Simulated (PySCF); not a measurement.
Molfile (atoms numbered from 1):
```
C5H6F2
     RDKit          3D

 13 12  0  0  0  0  0  0  0  0999 V2000
    2.6959    0.1985    0.3245 C   0  0  0  0  0  0  0  0  0  0  0  0
    1.5028    0.4107   -0.1606 C   0  0  0  0  0  0  0  0  0  0  0  0
    0.3053    0.6275   -0.6411 C   0  0  0  0  0  0  0  0  0  0  0  0
   -0.7624   -0.4307   -0.7366 C   0  0  0  0  0  0  0  0  0  0  0  0
   -1.9683   -0.1706    0.1309 C   0  0  0  0  0  0  0  0  0  0  0  0
   -0.2436   -1.6434   -0.4232 F   0  0  0  0  0  0  0  0  0  0  0  0
   -1.1728   -0.5034   -2.0362 F   0  0  0  0  0  0  0  0  0  0  0  0
    3.5170   -0.1276   -0.3225 H   0  0  0  0  0  0  0  0  0  0  0  0
    2.9073    0.3334    1.3904 H   0  0  0  0  0  0  0  0  0  0  0  0
    0.0234    1.6227   -1.0045 H   0  0  0  0  0  0  0  0  0  0  0  0
   -2.7034   -0.9709   -0.0348 H   0  0  0  0  0  0  0  0  0  0  0  0
   -1.6743   -0.1561    1.1885 H   0  0  0  0  0  0  0  0  0  0  0  0
   -2.4226    0.7943   -0.1307 H   0  0  0  0  0  0  0  0  0  0  0  0
  1  2  2  0
  2  3  2  0
  3  4  1  0
  4  5  1  0
  4  6  1  0
  4  7  1  0
  1  8  1  0
  1  9  1  0
  3 10  1  0
  5 11  1  0
  5 12  1  0
  5 13  1  0
M  END
```

Geometry: PBE0-D3(BJ)/def2-SVP; GIAO shifts from PySCF 2.14, gas phase, non-relativistic, averaged over equivalent atoms.

At B97-2/pcSseg-1 (149 basis functions, 12 s wall time on 1 thread of an Arm Neoverse V2, shared host):
```csv
atoms,δ (ppm)
C2,217.4
C4,119.3
C3,95.2
C1,82.8
C5,27.4
F6/F7,-111.6
H10,5.33
H8/H9,5.24
H11/H12/H13,1.56
```

Chemical shifts δ = σref − σ; TMS for $^{13}$C (σ = 183.69 ppm) and $^{1}$H (σ = 31.38 ppm); CFCl3 for $^{19}$F (σ = 178.12 ppm), all at this level.

Problem. What do these become at OPBE/pcSseg-1?

Solution. 
```
      atoms  δ at OPBE/pcSseg-1  change
         C2               208.1    -9.3
         C4               119.6    +0.3
         C3                92.6    -2.6
         C1                79.9    -2.9
         C5                26.4    -1.0
      F6/F7              -122.0   -10.4
        H10                5.39   +0.06
      H8/H9                5.23   -0.01
H11/H12/H13                1.53   -0.03
```

References, each an isolated molecule treated in the same way: $^{13}$C (σref 185.13), $^{1}$H (σref 31.23) vs TMS; $^{19}$F (σref 155.97) vs CFCl3.

The largest change is at F6/F7 (fluorine of a CF2 group). Cost: 149 basis functions, 18 s wall time on 1 thread of an Arm Neoverse V2, shared host. The order of the carbon signals is the same at both levels.

Unscaled 19F shifts against computed CFCl3 carry errors that often reach 10 to 50 ppm.
